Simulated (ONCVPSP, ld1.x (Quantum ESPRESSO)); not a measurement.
## Pseudopotentials across the periodic table

Generated with ld1.x 7.5 (TM, RRKJ, ultrasoft, PAW), atompaw 4.2 or ONCVPSP 4.0.1. The cutoff is in Ry: for ld1.x and atompaw files where the sum of valence levels is converged to 10 mRy in a Bessel basis, for ONCV files where the hardest occupied wave has 1 mHa per electron of residual kinetic energy. The error is the largest all-electron minus pseudo excitation energy over each file’s own four to seven test configurations (ionisations up to +4, promotions, holes and added fractions of an electron), all of which were solved. The labels leave out finer settings (local radius, basis sizes, second energies), which also bear on the numbers. Spin-polarised tests are not counted. The rows are a selection from randomly drawn settings: files with unsolved tests, undetermined cutoffs or missed reference levels are left out.

A true bound ghost makes a file unfit for plane-wave use even where its test errors are small: the radial tests pick states by their node count and pass the ghost by.

| element | potential | cutoff (Ry) | largest error (meV) | bound ghosts |
| --- | --- | --- | --- | --- |
| Li | TM, PBE, scalar-relativistic, rc 2.30/4.20 (sp), local s, core correction no, reference 2s0 2p1 | 6 | -4.1 | none |
| S | ONCV, LDA (Perdew-Wang 92), scalar-relativistic, rc 1.45/1.65/1.35 (spd), local smoothed, core correction yes, reference 3s2 3p2, qcut 3.5/5/8.1, projectors 1/2/1 | 96 | -29 | none |
| Cr | ONCV, PBEsol, scalar-relativistic, rc 1.80/1.25/1.30/1.75 (spdf), local smoothed, core correction yes, reference 3s2 3p6 3d5 4s0.5, qcut 6.3/12.1/12.1/6.8, projectors 2/1/1/1 | 108 | +21 | none |
| Sr | ONCV, PBE, scalar-relativistic, rc 2.35/2.40/2.05 (spd), local smoothed, core correction no, reference 4s2 4p6 5s0.5, qcut 6.3/4.4/5.5, projectors 3/1/1 | 25 | -8.6 | none |
| Hg | TM, PBEsol, scalar-relativistic, rc 2.15/3.05/1.80 (spd), local p, core correction no, reference 5d10 6s1.75 6p0 | 50 | -123 | none |
| No | ONCV, LDA (Perdew-Wang 92), fully relativistic, rc 1.85/2.20/3.05 (spd), local smoothed, core correction yes, reference 6s2 6p6 6d1 7s1, qcut 5.7/7.2/5.7, projectors 3/2/2 | 29 | -109 | none |

**Question.** Fill in the row for Es: ONCV, PBE, fully relativistic, rc 2.10/2.45/1.90/1.45 (spdf), local smoothed, core correction yes, reference 5f11 6s2 6p6 7s1, qcut 7.2/6.3/5/12.8, projectors 2/3/2/2.

**Answer.** cutoff 121 Ry, largest error +10.0 meV, bound ghosts: s.

**Question.** Fill in the row for Nb: ONCV, PBE, non-relativistic, rc 1.60/1.75/2.15 (spd), local smoothed, core correction no, reference 4s2 4p6 4d4 5s0.5 5p0.5, qcut 7.4/6.6/6, projectors 2/2/2.

**Answer.** cutoff 39 Ry, largest error +0.5 meV, bound ghosts: none.

Time and hardware: 8 timed runs behind this took 1.8 to 11 s of wall time each (median 4.1 s), on one thread (processor not recorded).
